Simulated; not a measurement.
Ionisation ladder of uranium, from U88+ to U91+. Each ion is in the ground configuration listed by NIST, and IE = E(next ion) - E(this ion), with E = 0 for the bare nucleus. All-electron calculation, non-relativistic Kohn-Sham, PBE, spin-polarised, spherical densities, point nucleus; open shells are filled with parallel spins first (spin-orbit coupling, left out, can overturn this in heavy ions); relativity is left out, which matters for an element this heavy. Program: a radial shooting solver on a logarithmic mesh with Libxc functionals.

species  configuration  E (hartree)  IE, Delta-SCF (eV)  <r> HOMO (bohr)  IE, NIST (eV)    kind  error (eV)
U88+          [He] 2s2  -10435.7257               27438           0.0663          32400  theory     -4961.8
U89+          [He] 2s1   -9427.3894               27808           0.0661          32837  theory     -5028.6
U90+              [He]   -8405.4665              113582           0.0164         129570  theory    -15987.9
U91+               1s1   -4231.4033              115142           0.0163       131816.2  theory    -16673.9

Reference values: NIST Atomic Spectra Database (exp. = measured, semi-emp. = semi-empirical, theory = theoretical value adopted there). Errors are taken from the NIST values before rounding. The ionisation energy per charge of the ion left behind rises most, in proportion, at U90+ ([He]), from 308.98 to 1248.2 eV. Relativity is left out here, which matters for elements this heavy.

Time and hardware: 4 timed runs behind this needed 0.03 to 0.04 s of wall time each, on one thread (processor not recorded).
